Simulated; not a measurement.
Eu+, configuration [Xe] 4f7 6s1. All-electron calculation, scalar-relativistic Kohn-Sham, PBEsol, spin-unpolarised, spherical densities, finite nucleus; Fermi nuclear charge, rms radius 5.1115 fm. Program: a radial shooting solver on a logarithmic mesh with Libxc functionals.

Normalised radial functions P(r) = r R(r), r in bohr:

r,4p,4f,6s
0.00126,0.0036,0.0000,0.0164
0.001721,0.0062,0.0000,0.0209
0.002333,0.0105,0.0000,0.0263
0.003162,0.0176,0.0000,0.0324
0.00432,0.0299,0.0000,0.0392
0.005854,0.0496,0.0000,0.0456
0.007934,0.0814,0.0000,0.0505
0.01075,0.1309,0.0000,0.0516
0.01469,0.2066,0.0001,0.0456
0.01991,0.3082,0.0003,0.0293
0.02698,0.4307,0.0010,0.0009
0.03686,0.5477,0.0029,-0.0378
0.04996,0.5884,0.0082,-0.0723
0.06771,0.4621,0.0215,-0.0808
0.09176,0.0976,0.0528,-0.0408
0.1254,-0.4521,0.1218,0.0456
0.1699,-0.8445,0.2477,0.1153
0.2303,-0.6663,0.4455,0.0851
0.3146,0.2160,0.7012,-0.0603
0.4263,1.1879,0.9262,-0.1726
0.5778,1.4942,1.0266,-0.0893
0.783,1.0476,0.9577,0.1457
1.07,0.4278,0.7615,0.2848
1.45,0.1022,0.5332,0.1395
1.965,0.0125,0.3294,-0.2057
2.684,0.0006,0.1759,-0.5124
3.638,0.0000,0.0830,-0.5807
4.93,0.0000,0.0322,-0.4174
6.682,0.0000,0.0091,-0.1858
9.129,0.0000,0.0015,-0.0448
12.37,0.0000,0.0001,-0.0053

4p: eigenvalue -264.21 eV, 2 radial nodes at r = 0.0974, 0.295 bohr, <r> = 0.600 bohr, 90 % of the charge inside 0.872 bohr. 4f: eigenvalue -8.955 eV, 0 radial nodes, <r> = 0.967 bohr, 90 % of the charge inside 1.70 bohr. 6s: eigenvalue -8.521 eV, 5 radial nodes at r = 0.0272, 0.108, 0.281, 0.654, 1.66 bohr, <r> = 3.85 bohr, 90 % of the charge inside 5.58 bohr.

Run time: the calculation behind this took 0.19 s of wall time on one thread (processor not recorded).
